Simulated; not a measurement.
Kinetic energies: the exact non-interacting value of the Kohn-Sham orbitals and orbital-free approximations, as 100 (|E| - |E exact|)/|E exact|, negative where the magnitude is too small. Species: Eu+ [Xe] 4f7 6s1; Rb [Kr] 5s1; In+ [Kr] 4d10 5s2; Ni26+ [He]. All-electron calculation, non-relativistic Kohn-Sham, LDA (Slater exchange, Perdew-Wang correlation), spin-polarised, spherical densities, point nucleus. Program: a radial shooting solver on a logarithmic mesh with Libxc functionals. Every spin shell is full or empty, so the densities are truly spherical. Functionals are evaluated on that one density, not self-consistently.

| functional | Eu+ | Rb | In+ | Ni26+ |
|---|---|---|---|---|
| exact (hartree) | 10415.3 | 2933.95 | 5733.75 | 764.218 |
| Thomas-Fermi | -5.02 | -5.82 | -5.32 | -8.36 |
| von Weizsacker | -61.54 | -54.14 | -58.21 | 0.00 |
| TF + vW/9 | -0.74 | -0.72 | -0.68 | +2.76 |
| TF + vW/5 | +2.68 | +3.35 | +3.04 | +11.64 |
| revAPBEK | +0.18 | +0.32 | +0.30 | +2.98 |
| Perdew 92 | -0.74 | -0.71 | -0.67 | +2.78 |
| LKT | +17.45 | +21.50 | +19.31 | +62.61 |
| PG1 | +13.64 | +16.97 | +15.17 | +55.29 |
| DePristo-Kress | -0.21 | -0.08 | -0.09 | +2.95 |

Cost: 4 timed runs behind this took 0.06 to 0.31 s of wall time each, on one thread (processor not recorded).
